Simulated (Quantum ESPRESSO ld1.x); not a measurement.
All-electron atom: the sulfur ion S11+ in [He] 2s2 2p1. Calculated with ld1.x of Quantum ESPRESSO 7.5: scalar-relativistic Kohn-Sham, LDA (Slater exchange, Perdew-Zunger correlation), spin-polarised, spherical densities, point nucleus; open shells are filled with parallel spins first.

Normalised radial functions P(r) = r R(r), r in bohr:

```
   r/bohr * 3s down (the largest magnitude, 1.15, reaches the edge; | marks zero)
  0.00487                             | *
 0.006093                             |  *
 0.007562                             |  *
 0.009461                             |   *
  0.01174                             |    *
  0.01469                             |    *
  0.01823                             |     *
  0.02281                             |      *
  0.02854                             |       *
  0.03542                             |        *
  0.04431                             |        *
  0.05499                             |        *
   0.0688                             |       *
  0.08538                             |     *
   0.1068                             |  *
   0.1326                            *|
   0.1659                      *      |
   0.2075                 *           |
   0.2575             *               |
   0.3222             *               |
   0.3999                  *          |
   0.5003                            *|
   0.6209                             |           *
   0.7768                             |                      *
   0.9641                             |                          *
    1.206                             |                      *
    1.509                             |              *
    1.873                             |      *
    2.343                             | *
    2.908                             *
```

3s down (empty): eigenvalue -223.20 eV, 2 radial nodes at r = 0.125, 0.506 bohr, <r> = 1.02 bohr, 90 % of the charge inside 1.48 bohr.

The run behind this took 0.63 s on one thread (processor not recorded).
